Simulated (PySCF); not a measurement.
Ga(F)(OH)2(OH2) (FGaH4O3), SMILES O.[OH][Ga]([OH])[F] (of its parts, which are bonded in the computed structure), neutral, multiplicity 1.

Geometry optimised at ωB97X-D3(BJ)/def2-SVP. The structure was generated by enumeration; whether it is a known compound was not checked. One conformer was computed; it need not be the lowest.

Two levels are set side by side: TDA-PBE/def2-SVPD (PySCF) and TDA-CAM-B3LYP/def2-SVPD (PySCF). Vertical, same geometry. The lowest singlet is HOMO→LUMO 100 % with PBE and HOMO→LUMO 83 % with the other functional; states are paired by order. Differences are taken from unrounded values.

```json
[
 {"quantity": "lowest singlet excitation (eV)", "TDA-PBE": "5.41"},
 {"quantity": "lowest triplet excitation (TDA) (eV)", "TDA-PBE": "5.20"},
 {"quantity": "first bright state (f over 0.05) (eV)", "TDA-PBE": "5.71"},
 {"quantity": "its oscillator strength", "TDA-PBE": "0.05"}
]
```

### Question
These are the TDA-PBE values. What does TDA-CAM-B3LYP give? (An estimate is asked for; the answer gives what the named calculation found.)

### Answer

```
quantity                               TDA-CAM-B3LYP  TDA-PBE minus TDA-CAM-B3LYP
-------------------------------------  -------------  ---------------------------
lowest singlet excitation (eV)                  6.77                        -1.36
lowest triplet excitation (TDA) (eV)            6.35                        -1.15
first bright state (f over 0.05) (eV)           7.07                        -1.36
its oscillator strength                         0.10                        -0.05
```

A lower first singlet is the usual sign of a functional without exact exchange. Differences between two approximate levels are no errors against the true value.

Rough cost on one machine, each run with all the roots and properties that it gave: TDA-CAM-B3LYP against TDA-PBE about 4 times.
